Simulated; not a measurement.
Reactions of `OC(O)F`.

Program: an electronic-structure code. Geometries: PBE0-D4/def2-TZVP. ΔE: electronic, gas phase. CCSD(T)/CBS adds triple-zeta CCSD(T) − MP2 to the extrapolated MP2 energy (def2 sets, frozen cores). This one scheme is used for every species, atoms too. Functionals use def2-TZVPP. No spin–orbit coupling; open shells (•) take unrestricted orbitals. Spin–orbit coupling would lower the free atoms: a little for C, F, O. For Se outer-core shells are correlated without core-valence functions, so the limit isn't a true one: a few kJ/mol of doubt a bond, and 10 to 20 or more in all where bonds break to atoms. Scalar relativity is left out up to krypton. Each species was taken in one conformer, which may not be the lowest.

```json
{"reaction": "`OC(O)F` → `[CH]F` + `OO`", "CCSD(T)/CBS(def2) (kJ/mol)": "670"}
{"reaction": "`OC(O)F` + `BN` → `BNC(O)F` + H₂O", "CCSD(T)/CBS(def2) (kJ/mol)": "?"}
{"reaction": "`OC(O)F` + `N[SiH3]` → `OC(O)N[SiH3]` + H–F", "CCSD(T)/CBS(def2) (kJ/mol)": "?"}
{"reaction": "`OC(O)F` + HCl → `OC(F)Cl` + H₂O", "CCSD(T)/CBS(def2) (kJ/mol)": "16"}
{"reaction": "`OC(O)F` + `O[SiH3]` → `OC(O)O[SiH3]` + H–F", "CCSD(T)/CBS(def2) (kJ/mol)": "-3"}
{"reaction": "`OC(O)F` → C• + F• + 3 H• + 2 O•", "CCSD(T)/CBS(def2) (kJ/mol)": "2690"}
{"reaction": "`OC(O)F` + `C[SeH]` → `C[Se]C(O)F` + H₂O", "CCSD(T)/CBS(def2) (kJ/mol)": "14"}
{"reaction": "`OC(O)F` + `O[SiH2]O` → `O[SiH2]OC(O)F` + H₂O", "CCSD(T)/CBS(def2) (kJ/mol)": "-5"}
```

(1) Fill in the missing values. (Best estimate.)

Largest T1 diagnostic: 0.018, for `[CH]F`.

Results:

(1) The calculation gave: `OC(O)F` + `BN` → `BNC(O)F` + H₂O: +0.6 kJ/mol; `OC(O)F` + `N[SiH3]` → `OC(O)N[SiH3]` + H–F: +1.2 kJ/mol.

Wall times of runs on species here (2 to 12 atoms): PBE0-D4/def2-TZVPP single point (17 runs), 0.15 to 6.5 s each; PBE0-D4/def2-TZVP relaxation (17 runs), 0.65 to 76 s each; CCSD(T)/def2-TZVPP single point (17 runs), 0.25 s to 5.9 min each; PBE0-D4/def2-TZVP vibrational analysis (12 runs), 0.8 to 60 s each. They ran on 2 to 4 threads of Arm Neoverse V1 or Arm Neoverse V2 (where recorded). Some hosts were shared, and the program was a development build.
